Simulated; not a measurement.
Nudged elastic band run: C2H8AlNO

The input (input.yaml):

```yaml
crystal:
  periodic: [false, false, false]
  atoms:
    - { symbol: C, position_ang: [-1.423675, 0.482717, -0.000546] }
    - { symbol: "N", position_ang: [-0.271309, -0.223348, 0.558208] }
    - { symbol: C, position_ang: [0.810014, -0.733526, -0.428037] }
    - { symbol: O, position_ang: [0.433076, -0.61495, -1.752794] }
    - { symbol: Al, position_ang: [1.541271, 0.676137, 0.72331] }
    - { symbol: H, position_ang: [-1.086682, 1.280917, -0.643643] }
    - { symbol: H, position_ang: [-2.000228, 0.908575, 0.810871] }
    - { symbol: H, position_ang: [-2.063527, -0.175453, -0.57923] }
    - { symbol: H, position_ang: [-0.573218, -0.938289, 1.191648] }
    - { symbol: H, position_ang: [0.997052, -1.765279, -0.154081] }
    - { symbol: H, position_ang: [-0.139211, -1.32817, -2.00541] }
    - { symbol: H, position_ang: [2.348179, 0.197567, 2.006576] }
    - { symbol: H, position_ang: [1.44876, 2.198303, 0.288028] }
basis:
  gaussian: { orbitals: "6-31G*" }
hamiltonian:
  xc: hf
neb:
  order_check: false
  images: 9
  f_tol: 0.03
  max_iterations: 47
  initial_path: linear
  final_atoms:
    - { symbol: C, position_ang: [-1.43986847, 0.43192741, -0.01310505] }
    - { symbol: "N", position_ang: [-0.28260199, -0.28169659, 0.52537325] }
    - { symbol: C, position_ang: [0.85178597, -0.66427563, -0.45903633] }
    - { symbol: O, position_ang: [0.51841826, -0.4390242, -1.78170369] }
    - { symbol: Al, position_ang: [1.48830021, 0.66032269, 0.84028993] }
    - { symbol: H, position_ang: [-2.03474534, -0.19363444, -0.67086394] }
    - { symbol: H, position_ang: [-1.10993555, 1.29456075, -0.57118976] }
    - { symbol: H, position_ang: [-2.05962767, 0.76513651, 0.80977173] }
    - { symbol: H, position_ang: [-0.57991965, -1.06054402, 1.08078336] }
    - { symbol: H, position_ang: [1.06653794, -1.70989385, -0.27113104] }
    - { symbol: H, position_ang: [-0.01693891, -1.14566414, -2.11939067] }
    - { symbol: H, position_ang: [2.26453022, 0.09664787, 2.10795802] }
    - { symbol: H, position_ang: [1.35456698, 2.21133864, 0.53714419] }
```

Run as:

```bash
$ dft run input.yaml --threads 1 --pin off --max-ram 2048MiB --backend cpu --events-out ev --progress --plain --runs-dir out
```

Output, in part (warnings, iteration lines, the closing report on the highest movable image, with atoms numbered from 0):

```
NEB end point (image 0): max|allowed force component| = 9.825e-3 eV/Å (the criterion of neb.relax_end_points is 1.000e-2)
NEB end point (image 10): max|allowed force component| = 4.935e-3 eV/Å (the criterion of neb.relax_end_points is 1.000e-2)
NEB iter   1: max|band force component| = 7.044e1 eV/Å  barrier→ = 25.4872 eV  barrier← = 25.4872 eV  Δτ_max = 0.1995 Å  (359 SCF iters)
NEB iter   2: max|band force component| = 2.065e1 eV/Å  barrier→ = 7.1038 eV  barrier← = 7.1038 eV  Δτ_max = 0.2000 Å  (275 SCF iters)
NEB iter   3: max|band force component| = 9.675e0 eV/Å  barrier→ = 3.4277 eV  barrier← = 3.4277 eV  Δτ_max = 0.2000 Å  (276 SCF iters)
NEB iter   4: max|band force component| = 2.907e0 eV/Å  barrier→ = 0.9455 eV  barrier← = 0.9455 eV  Δτ_max = 0.1989 Å  (274 SCF iters)
NEB iter   5: max|band force component| = 8.540e-1 eV/Å  barrier→ = 0.2098 eV  barrier← = 0.2098 eV  Δτ_max = 0.0971 Å  (280 SCF iters)
NEB iter   6: max|band force component| = 4.636e-1 eV/Å  barrier→ = 0.1314 eV  barrier← = 0.1314 eV  CI = image 5  Δτ_max = 0.0389 Å  (269 SCF iters)
NEB iter   7: max|band force component| = 1.621e-1 eV/Å  barrier→ = 0.1250 eV  barrier← = 0.1250 eV  CI = image 5  Δτ_max = 0.0200 Å  (269 SCF iters)
NEB iter   8: max|band force component| = 7.664e-2 eV/Å  barrier→ = 0.1234 eV  barrier← = 0.1234 eV  CI = image 5  Δτ_max = 0.0265 Å  (223 SCF iters)
NEB iter   9: max|band force component| = 5.202e-2 eV/Å  barrier→ = 0.1231 eV  barrier← = 0.1231 eV  CI = image 5  Δτ_max = 0.0312 Å  (248 SCF iters)
NEB iter  10: max|band force component| = 4.560e-2 eV/Å  barrier→ = 0.1231 eV  barrier← = 0.1231 eV  CI = image 5  Δτ_max = 0.0141 Å  (239 SCF iters)
NEB iter  11: max|band force component| = 2.502e-2 eV/Å  barrier→ = 0.1231 eV  barrier← = 0.1231 eV  CI = image 5  Δτ_max = 0.0000 Å  (537 SCF iters)
Total energy: -12287.49901115 eV, -451.5572598938 hartree
Atom 0 at    -1.478314     0.364871    -0.117815 Å, force     0.008812    -0.006650     0.002689 eV/Å
Atom 1 at    -0.315297    -0.324717     0.463943 Å, force    -0.008727     0.003707    -0.002523 eV/Å
Atom 2 at     0.947667    -0.585523    -0.415954 Å, force     0.002155    -0.005593     0.005305 eV/Å
Atom 3 at     0.753805    -0.313554    -1.754654 Å, force    -0.000556     0.001435     0.000089 eV/Å
Atom 4 at     1.355987     0.687062     1.015484 Å, force     0.004896     0.000742    -0.002293 eV/Å
Atom 5 at    -1.374417     0.447374    -1.188940 Å, force    -0.001532     0.000670    -0.002246 eV/Å
Atom 6 at    -1.579092     1.360672     0.291162 Å, force    -0.002389     0.004500     0.000212 eV/Å
Atom 7 at    -2.381568    -0.189631     0.104511 Å, force    -0.002833     0.000356     0.000371 eV/Å
Atom 8 at    -0.600430    -1.155428     0.941769 Å, force     0.004529    -0.001401     0.001044 eV/Å
Atom 9 at     1.193836    -1.628152    -0.252728 Å, force    -0.001502     0.001363    -0.001393 eV/Å
Atom 10 at     0.309225    -1.034393    -2.182975 Å, force     0.000072     0.000913    -0.002536 eV/Å
Atom 11 at     2.037444     0.093472     2.323739 Å, force    -0.001925     0.000413     0.001072 eV/Å
Atom 12 at     1.151656     2.243149     0.787357 Å, force    -0.001001    -0.000454     0.000209 eV/Å
Dipole moment:    -0.656103    -0.626515    -0.144190 e Å
```

It converged. Another band between the same ends (9 images) ends at a top of the same energy, where a vibrational analysis finds 1 clearly imaginary mode.

Final band (atoms are numbered from 1 in the order of the input):

```csv
image,path coordinate (Å),energy (kJ/mol),dihedral H8–C1–N2–Al5 (°)
0,0.00,0.0,144
1,0.37,1.0,156
2,0.74,3.8,169
3,1.11,7.5,-178
4,1.49,10.6,-165
5,1.86,11.9,-152
6,2.20,10.7,-140
7,2.54,7.7,-129
8,2.88,4.0,-117
9,3.22,1.0,-106
10,3.56,0.0,-95
```

Time of the run: 3.7 min on 1 thread of Arm Neoverse V2, on a shared host, peak memory 0.18 GiB.
